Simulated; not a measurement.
Reactions of `FB(Cl)C[SiH3]`.

Gas-phase electronic energies from the program, PBE0-D4/def2-TZVP geometries. CCSD(T)/CBS adds triple-zeta CCSD(T) − MP2 to the extrapolated MP2 energy (def2 sets, frozen cores). This one scheme is used for every species, atoms too. Functionals use def2-TZVPP. Open shells (•) are unrestricted, without spin–orbit coupling. Spin–orbit coupling would lower the free atoms: a little for B, C, Cl, F, Si. For Br outer-core shells are correlated without core-valence functions, so the limit isn't a true one: a few kJ/mol of doubt a bond, and 10 to 20 or more in all where bonds break to atoms. Scalar relativity is left out up to krypton. One conformer a species, not always the lowest.

```csv
reaction,CCSD(T)/CBS(def2) (kJ/mol)
`FB(Cl)C[SiH3]` + H₂O → `OB(Cl)C[SiH3]` + H–F,?
`FB(Cl)C[SiH3]` + HBr → `FB(Cl)Br` + `C[SiH3]`,-43
`FB(Cl)C[SiH3]` → B• + C• + Cl• + F• + 5 H• + Si•,3680
`FB(Cl)C[SiH3]` + `OC(F)(F)F` → `FB(Cl)OC(F)(F)F` + `C[SiH3]`,-78
`FB(Cl)C[SiH3]` + HCl → `FB(Cl)CCl` + SiH₄,90
`FB(Cl)C[SiH3]` + `O[SiH3]` → `FB(Cl)O[SiH3]` + `C[SiH3]`,?
`FB(Cl)C[SiH3]` + H₂ → `FBC[SiH3]` + HCl,?
`FB(Cl)C[SiH3]` → `F[B]Cl`• + `[CH2][SiH3]`•,467
`FB(Cl)C[SiH3]` + HCl → `FB(Cl)Cl` + `C[SiH3]`,-52
`FB(Cl)C[SiH3]` + `N=C=O` → `O=C=NB(F)Cl` + `C[SiH3]`,-75
```

(1) Fill in the missing values. (An estimate is asked.)

Largest T1 diagnostic: 0.018, for `N=C=O`.

Answers

(1) The calculation gave: `FB(Cl)C[SiH3]` + H₂O → `OB(Cl)C[SiH3]` + H–F: +2.8 kJ/mol; `FB(Cl)C[SiH3]` + `O[SiH3]` → `FB(Cl)O[SiH3]` + `C[SiH3]`: -109.0 kJ/mol; `FB(Cl)C[SiH3]` + H₂ → `FBC[SiH3]` + HCl: +75.4 kJ/mol.

Wall-clock times of runs on species here (2 to 11 atoms): PBE0-D4/def2-TZVPP single point (21 runs), 0.05 to 8.1 s each on 2 to 4 threads; PBE0-D4/def2-TZVP vibrational analysis (20 runs), 0.15 s to 3.7 min each on 2 to 4 threads, plus one NVIDIA H100 GPU for one of the runs. They ran on various AMD EPYC and Arm Neoverse processors (where recorded). Some hosts and some GPUs were shared, so the times are rough. The program was a development build.
